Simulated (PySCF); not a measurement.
Species: `[Au][S]c1ccc([S][Au])s1` (Au–S–C–S torsion 72°, S–C–S–Au torsion 72°), charge 0, multiplicity 1, gas phase. Level: TPSSh-D3(BJ)/def2-SVP // r2SCAN-D4/def2-SVP (PySCF). The singlet was assumed; the lowest triplet excitation (Tamm–Dancoff) lies 1.33 eV above it at this geometry. def2 core potentials replace the inner electrons of Au. 1 Ha = 27.2114 eV.

```
state (all at the geometry of the parent)  total energy (Ha)
-----------------------------------------  -----------------
parent, N electrons                              -1619.20832
N − 1 electrons                                  -1618.93395
N + 1 electrons                                  -1619.28888
```

The lowest singlet excitation (Tamm–Dancoff, same level and geometry) is 2.02 eV; the HOMO lies at -5.71 eV against the vacuum level. Excitations are Tamm–Dancoff values on a coarser integration grid. The basis has no diffuse functions, so Rydberg states are missing or too high.

**Question.** Work out the vertical ionisation energy, the vertical electron affinity and the fundamental gap. How much is the lowest singlet exciton bound, and how far is −ε(HOMO) from the ionisation energy?

**Answer.** IE = E(N − 1) − E(N) = 0.27437 Ha = 7.47 eV. EA = E(N) − E(N + 1) = 0.08056 Ha = 2.19 eV. Both are measured against an electron at rest far away. Fundamental gap IE − EA = 5.28 eV. The basis has no diffuse functions, which puts the anion too high, so the affinity is too small and the gap too large. Exciton binding = fundamental gap − S1 = 5.28 − 2.02 = 3.26 eV for the lone molecule; screening in a film lowers it. IE − (−ε(HOMO)) = 7.47 − 5.71 = 1.76 eV, which is zero for the exact functional.
